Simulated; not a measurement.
A structure relaxed at r2SCAN-D4/def2-SVP, charge -1, singlet:

```xyz
15

Nb    0.078    0.128    0.248
N    -0.570   -0.959   -1.829
H    -1.196   -0.359   -2.364
H    -1.056   -1.837   -1.661
H     0.238   -1.160   -2.415
C     0.614    1.064    1.985
O     0.920    1.604    2.982
C     2.084   -0.508    0.067
O     3.209   -0.831    0.031
C    -1.891    0.820    0.577
O    -2.959    1.232    0.826
C    -0.337   -1.584    1.413
O    -0.542   -2.491    2.125
C     0.558    1.926   -0.753
O     0.848    2.955   -1.232
```

(1) Give its formula, name or SMILES.

(2) Summarise the bond lengths by kind (pairs closer than 1.2 times the sum of covalent radii, bridged metal pairs left out).

Results:

(1) [Nb(NH3)(CO)5]- (C₅H₃NNbO₅⁻).

(2) 5 × C–Nb 2.04 to 2.11 Å; 5 × C–O 1.17 Å; 1 × N–Nb 2.43 Å; 3 × H–N 1.02 Å. The metal has 6 neighbours: N 2.43 Å, C 2.04 Å, C 2.11 Å, C 2.11 Å, C 2.11 Å, C 2.11 Å.

In the def2 sets Nb takes a core potential; there is no spin–orbit coupling. The restricted singlet is unstable towards broken spin symmetry in Hartree–Fock (as tested in another run); at r2SCAN-D4/def2-SVP this wasn't settled. The highest occupied level of the charge -1 singlet lies above zero (up to 0.01 eV). The electron is either unbound and held by the finite basis, or the level is raised by self-interaction error. The relaxation made no stability test and no search for a lower SCF solution.

Time and hardware: the r2SCAN-D4/def2-SVP relaxation behind this (15 atoms in its input) took 42 s (wall time) on 4 threads of Arm Neoverse V1. The command was `dft run in.yaml --threads 4 --pin off --events-out ev --progress --plain --max-ram 6963MiB`. The host was shared with other jobs. The program was a development build.
